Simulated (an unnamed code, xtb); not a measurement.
## Ligand exchange: C2H7Al + H2S → C2H7AlS + H2

Species: C2H7Al `C[CH2][AlH2]`, singlet; H2S (hydrogen sulfide) `S`, singlet; C2H7AlS `C[CH2][AlH][SH]`, singlet; H2 (hydrogen), singlet. The partners trade H for SH: Al–H and H–SH bonds give way to Al–SH and H–H.

Shapes, held fixed at every level: PBE0-D4/def2-TZVP. Flexible molecules stand in one conformer, not always the lowest. Programs: unnamed code, xtb 6.7.1. The zero-point and thermal change to 298 K, harmonic and unscaled (PBE0-D4/def2-TZVP), is -1.0 kJ/mol.

Question: Estimate ΔH(298 K) of this reaction.

Answer: The highest level, CCSD(T)/CBS estimate, gives ΔH(298 K) = -111.8 kJ/mol; the levels span -117.0 to -72.0. The column of differences is taken from that level and isn't an error. No measured value is set beside it here. The CBS estimate extrapolates MP2 from def2-TZVPP and def2-QZVPP and adds CCSD(T) − MP2 in the triple-zeta set, cores frozen; for H2 it overshoots the exact energy by about 1 mEh. Core time is wall time times threads, on shared x86 and Arm servers, and rough.

```
                level                   kind  ΔH(298 K) (kJ/mol)  less CCSD(T)/CBS estimate core time (sum over the molecules)
             GFN1-xTB         semi-empirical               -72.0                      +39.8                                  –
  BHLYP-D4/def2-TZVPP          global hybrid              -105.5                       +6.3                            2.8 min
   PBE0-D4/def2-TZVPP          global hybrid              -111.1                       +0.7                               21 s
r2SCAN0-D4/def2-TZVPP          global hybrid              -114.2                       -2.4                               34 s
    B2PLYP/def2-TZVPP          double hybrid              -105.6                       +6.2                               55 s
         MP2/def2-SVP    perturbation theory              -106.1                       +5.7                                  –
       MP2/def2-TZVPP    perturbation theory              -117.0                       -5.2                                  –
     CCSD(T)/def2-SVP  coupled cluster or CI               -97.9                      +13.9                               18 s
 CCSD(T)/CBS estimate  coupled cluster or CI              -111.8                        0.0                             11 min
```

Timing, on various Arm Neoverse and Intel Xeon processors (where recorded): PBE0-D4/def2-TZVPP single point in the unnamed code (4 runs, 2 to 11 atoms), 0.05 to 8.5 s each on 2 threads; BHLYP-D4/def2-TZVPP single point in the unnamed code (4 runs, 2 to 11 atoms), 0.1 to 75 s each on 2 threads; PBE0-D4/def2-TZVP vibrational analysis in the unnamed code (4 runs, 2 to 11 atoms), 0.15 s to 6.4 min each on 2 threads. The times give a sense of scale, and aren't a controlled comparison. Some hosts were shared, and the unnamed code was a development build.
